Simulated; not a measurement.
## Ligand exchange through a proton shuttle

Start structure (CH11NOSi, closed shell), relaxed at PBE0-D4/def2-TZVP:

Si1  (-0.947, -1.379, 0.468)
H2  (-0.022, -1.375, 1.633)
H3  (-0.138, -1.224, -0.774)
H4  (-1.563, -2.737, 0.402)
C5  (-2.263, -0.065, 0.600)
H6  (3.252, 0.396, -1.322)
N7  (2.272, 0.628, -1.423)
H8  (1.284, 1.266, 0.059)
O9  (0.653, 1.530, 0.759)
H10  (-2.936, -0.102, -0.259)
H11  (-2.861, -0.205, 1.504)
H12  (-1.782, 0.914, 0.639)
H13  (1.779, -0.223, -1.668)
H14  (2.188, 1.265, -2.205)
H15  (1.085, 1.310, 1.587)
(Å)

The step: CH₆Si ([CH3][SiH3]) + H₂O + NH₃ → CH₇NSi ([CH3][SiH2][NH2]) + H₂O + H₂; bonds formed: Si1–N7, H2–H8, H6–O9; bonds broken: Si1–H2, H6–N7, H8–O9. Computed with an electronic-structure code (basis: def2-TZVPP and def2-QZVPP); correlated methods freeze the cores. Extrapolation: Hartree–Fock as exp(−7.88 √X), correlation as X^−2.97. Energies below are by CCSD(T) at an estimated basis limit (MP2 extrapolated from triple and quadruple zeta, plus CCSD(T) − MP2 in triple zeta).

(1) What are the electronic barrier and the energy of the step, from the start structure to the end structure? (An estimate is asked for; the value comes from the calculation.)

No T1 diagnostic of these runs exceeds 0.012.

Answers

(1) The calculation gives: Barrier 1.880 eV; step energy -0.163 eV (downhill); reverse barrier, their difference, 2.043 eV. Barrier and step energy count from the start structure, the reverse barrier from the end structure.

The saddle point: One imaginary mode of 1242i cm⁻¹.
```tsv
pair	start (Å)	saddle (Å)	end (Å)
Si1–N7	4.24	1.87	1.75
H2–H8	3.34	1.00	0.75
H6–O9	3.52	1.34	0.98
Si1–H2	1.49	1.93	4.16
H6–N7	1.01	1.17	1.96
H8–O9	0.98	1.25	2.54
```

Zero-point energy (harmonic, PBE0-D4): ZPE is 3.319 eV at the start and 3.241 eV at the saddle, so the barrier goes from 1.880 to 1.802 eV.

Labels in which every atom is bracketed show which atoms are joined, not bond orders.

For scale, one of the runs: CCSD(T)/def2-TZVPP, 289 basis functions, launched by `dft run in.yaml --threads 8 --pin off --events-out ev --progress --plain --max-ram 19148MiB`. Hardware: 8 CPU threads of an Arm Neoverse V1, shared host. Wall time 2.4 min; peak host memory 9.1 GiB.
